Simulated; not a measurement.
Reactions of CH₇BOSSi (`CSBO[SiH3]`).

Isolated molecules relaxed with PBE0-D4/def2-TZVP; ΔE leaves out vibrations. CBS: MP2 limit from def2 TZ/QZ plus the TZ coupled-cluster correction, frozen cores. This one scheme is used for every species, atoms too. DFT in def2-TZVPP. B3LYP here is the variant with VWN-RPA as its local correlation; programs differ in this. No spin–orbit coupling; open shells (•) take unrestricted orbitals. Spin–orbit coupling would lower the free atoms: a little for B, C, O, S, Si. def2 core potentials past Kr. For Br, Te outer-core shells are correlated without core-valence functions, so the limit isn't a true one: a few kJ/mol of doubt a bond, and 10 to 20 or more in all where bonds break to atoms. Scalar relativity is left out up to krypton. One conformer a species, not always the lowest. Close contacts that the SMILES don't draw, and that count in the energies: H···Al 1.98 Å in `[CH3][AlH][SiH2]S[SiH3]`.

```json
{"reaction": "`CSBO[SiH3]` + NH₃ → `NBO[SiH3]` + CH₃SH", "PBE-D4 (kJ/mol)": "-36", "B3LYP-D4 (kJ/mol)": "-44", "CCSD(T)/CBS(def2) (kJ/mol)": "-40"}
{"reaction": "`CSBO[SiH3]` + H₂O → `CSBO` + silanol", "PBE-D4 (kJ/mol)": "1", "B3LYP-D4 (kJ/mol)": "5", "CCSD(T)/CBS(def2) (kJ/mol)": "7"}
{"reaction": "`CSBO[SiH3]` → B• + C• + 7 H• + O• + S• + Si•", "PBE-D4 (kJ/mol)": "4415", "B3LYP-D4 (kJ/mol)": "4376", "CCSD(T)/CBS(def2) (kJ/mol)": "4374"}
{"reaction": "`CSBO[SiH3]` + `[OH][Al]([Cl])[Br]` → `[SiH3][O][Al]([Cl])[Br]` + `CSBO`", "PBE-D4 (kJ/mol)": "-16", "B3LYP-D4 (kJ/mol)": "-19", "CCSD(T)/CBS(def2) (kJ/mol)": "-18"}
{"reaction": "`CSBO[SiH3]` + ethane → `CCBO[SiH3]` + CH₃SH", "PBE-D4 (kJ/mol)": "88", "B3LYP-D4 (kJ/mol)": "83", "CCSD(T)/CBS(def2) (kJ/mol)": "81"}
{"reaction": "`CSBO[SiH3]` + H₂Te → `CSB[TeH]` + silanol", "PBE-D4 (kJ/mol)": "49", "B3LYP-D4 (kJ/mol)": "65", "CCSD(T)/CBS(def2) (kJ/mol)": "53"}
{"reaction": "`CSBO[SiH3]` + `[CH3][AlH][SiH2]S` → `[CH3][AlH][SiH2]S[SiH3]` + `CSBO`", "PBE-D4 (kJ/mol)": "-13", "B3LYP-D4 (kJ/mol)": "14", "CCSD(T)/CBS(def2) (kJ/mol)": "8"}
{"reaction": "`CSBO[SiH3]` + HCl → `[SiH3]OBCl` + CH₃SH", "PBE-D4 (kJ/mol)": "-14", "B3LYP-D4 (kJ/mol)": "-19", "CCSD(T)/CBS(def2) (kJ/mol)": "-19"}
{"reaction": "`CSBO[SiH3]` → `CS[SiH2]BO`", "PBE-D4 (kJ/mol)": "113", "B3LYP-D4 (kJ/mol)": "134", "CCSD(T)/CBS(def2) (kJ/mol)": "132"}
{"reaction": "`CSBO[SiH3]` + `[SiH3]OB(Cl)Cl` → `[SiH3]OBO[SiH3]` + `CSB(Cl)Cl`", "PBE-D4 (kJ/mol)": "-10", "B3LYP-D4 (kJ/mol)": "-9", "CCSD(T)/CBS(def2) (kJ/mol)": "-11"}
```

Largest T1 diagnostic: 0.014, for B•.

Wall-clock times of runs on species here (2 to 14 atoms): PBE-D4/def2-TZVPP single point (21 runs), 0.25 to 4.4 s each on 2 to 4 threads; PBE0-D4/def2-TZVPP single point (21 runs), 0.2 to 6 s each on 2 to 4 threads; B3LYP-D4/def2-TZVPP single point (21 runs), 0.25 to 9.5 s each on 2 to 4 threads; PBE0-D4/def2-TZVP relaxation (21 runs), 0.65 to 86 s each on 2 to 4 threads; CCSD(T)/def2-TZVPP single point (21 runs), 0.25 s to 14 min each on 2 to 4 threads, plus one NVIDIA H100 GPU for 2 of the runs; PBE0-D4/def2-TZVP vibrational analysis (19 runs), 0.8 s to 4 min each on 2 to 4 threads. They ran on various AMD EPYC, Arm Neoverse and Intel Xeon processors (where recorded). Some hosts and some GPUs were shared, so the times are rough. The program was a development build.
